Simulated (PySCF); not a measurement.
An unknown is described by computed data only.

Formula: CH10OSi3.

* NMR, other nuclei: isotropic shieldings of nuclei other than C and H, by class: 307 (1 O), 366 (1 Si), 425 (2 Si) ppm [GIAO PBE0/pcSseg-1]
* Triplet: lowest triplet excitation (Tamm–Dancoff): 6.81 eV [TDA CAM-B3LYP/def2-SVPD]
* 13C NMR: chemical shifts (computed TMS as zero) by class: -9.9 (1 C) ppm [GIAO PBE0/pcSseg-1]
* UV, strongest line: among the 8 lowest singlet transitions: S8 at 8.47 eV (146 nm, f = 0.097) [TDDFT CAM-B3LYP/def2-SVPD]
* Rotational structure: rotational constants A, B, C: 2.739, 1.659, 1.103 GHz [GFN2-xTB]
* Dipole: 1.73 D [CAM-B3LYP/def2-SVPD]
* 1H NMR: chemical shifts (computed TMS as zero) by class: 5.07 (2 H), 4.02 (6 H), 0.89 (1 H), -0.55 (1 H) ppm [GIAO PBE0/pcSseg-1]

Electronic properties: PySCF, gas phase, density fitting. Levels stand in brackets. One conformer (not necessarily the lowest) at the GFN2-xTB geometry, without solvent, vibrations or thermal averaging. NMR values are class means; diastereotopic atoms form classes of their own.

Question: Give a SMILES that accounts for the data.

Answer: Numbering: `[OH:1][SiH2:2][CH:3]([SiH3:4])[SiH3:5]`. Its formula, CH10OSi3, gives 0 degrees of unsaturation, so no ring and no π bond. The one carbon: sp3 carbon bound to silicon [C3] (-9.9 ppm). Hydrogen classes from least to most shielded: 2 H on an oxygen-bound silicon, Si2 (5.07 ppm, a mean of values up to 0.5 ppm apart in this geometry), 6 H on 2 SiH3 silicons, Si4/Si5 (4.02 ppm), 1 H on a silanol oxygen, O1 (0.89 ppm), 1 H on an sp3 carbon bound to silicon, C3 (-0.55 ppm). The other shieldings belong to: 307 ppm, silanol oxygen [O1]; 366 ppm, oxygen-bound silicon [Si2]; 425 ppm, SiH3 silicon [Si4/Si5]. The optimised geometry has point group C1 and is an asymmetric top. Structure: `O[SiH2]C([SiH3])[SiH3]`. Computed isomers that give other values at the same levels: `C[Si@@H]([SiH3])O[SiH3]` (13C chemical shifts (computed TMS as zero) by class: 3.4 (1 C) ppm); `C[SiH2][Si@H](O)[SiH3]` (1H chemical shifts (computed TMS as zero) by class: 6.21 (1 H), 4.26 (1 H), 4.19 (1 H), 3.41 (3 H), -0.03 (3 H), -0.11 (1 H) ppm); `C[SiH2]O[SiH2][SiH3]` (13C chemical shifts (computed TMS as zero) by class: -0.6 (1 C) ppm). The assignments are read from this structure; whether some other isomer fits the data as well wasn't checked.

The values belong to the conformer `[OH:1][SiH2:2][CH:3]([SiH3:4])[SiH3:5]`: O1–Si2–C3–Si4 48°, H–O1–Si2–C3 54°.

Wall times with 15 atoms in the input: PBE0/pcSseg-1 NMR shielding (4 runs), 14 to 40 s each; TDDFT CAM-B3LYP/def2-SVPD, 59 s. They ran on one thread of various AMD EPYC and Arm Neoverse processors. This isn't a like-for-like benchmark. The hosts were shared, so the times are rough.
